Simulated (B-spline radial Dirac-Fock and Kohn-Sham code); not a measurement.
# Binding energies of Cf⁶⁺ at several levels of theory

System: californium as Cf⁶⁺, configuration [Rn] 5f6.

The density-functional columns are spherical, spin-unpolarised Dirac-Kohn-Sham results without Breit or QED terms: −ε is minus the orbital energy of the initial state and ΔSCF the difference of two total energies. The reference in the last column comes from Dirac-Fock energy differences between relaxed states, corrected for Breit and QED terms. All numbers are from a radial atomic solver, in eV; a selection of levels is shown. The Kohn-Sham columns are given as differences from the reference. For the 1s level of heavy atoms much of the gap between ΔSCF and the reference is the Breit and QED part, -921.7 eV here; for other levels the error of the functional can be larger.

```csv
level,PBE −ε − DF,PBE ΔSCF − DF,LDA −ε − DF,LDA ΔSCF − DF,Dirac-Fock
1s,+161.4,+1025.5,+64.8,+925.2,135031.6
2s,-171.6,-2.6,-188.0,-18.6,26117.6
2p1/2,-93.0,+130.8,-101.5,+122.4,25205.5
2p3/2,-156.7,+9.4,-159.8,+6.6,20003.7
3s,-122.6,-69.7,-127.0,-73.9,6868.0
3p1/2,-97.1,-39.4,-99.1,-41.2,6453.8
3p3/2,-102.2,-53.8,-102.7,-54.2,5225.6
3d3/2,-77.2,-18.7,-76.9,-18.4,4585.4
3d5/2,-81.0,-25.6,-80.7,-25.2,4348.7
4s,-75.7,-51.0,-77.7,-53.0,1920.0
4p1/2,-64.9,-40.0,-65.9,-40.9,1729.0
4p3/2,-63.5,-41.1,-64.3,-41.9,1395.7
4d3/2,-48.5,-25.8,-48.6,-25.8,1094.7
4d5/2,-48.2,-26.2,-48.3,-26.2,1034.9
4f5/2,-26.8,-3.5,-26.3,-3.0,636.8
4f7/2,-27.3,-4.3,-26.8,-3.8,621.0
5s,-32.4,-18.7,-32.1,-18.4,518.9
5p1/2,-26.2,-12.9,-25.7,-12.3,439.0
5p3/2,-27.0,-14.7,-27.1,-14.7,354.8
5d3/2,-15.4,-3.8,-15.2,-3.6,234.3
5d5/2,-15.4,-4.0,-15.3,-3.9,221.4
5f,-7.2,+2.4,-7.0,+2.7,91.48
6s,-11.3,-2.9,-11.0,-2.5,144.2
6p1/2,-6.8,+1.2,-6.3,+1.6,115.6
6p3/2,-6.0,+1.1,-5.7,+1.5,97.89
```

Values without a named source are computed, but for edge energies of neutral atoms, which are taken from tables.

Time and hardware: one of the runs behind this took 23 s of wall time on one thread of Arm Neoverse N1. The host was shared with other jobs.
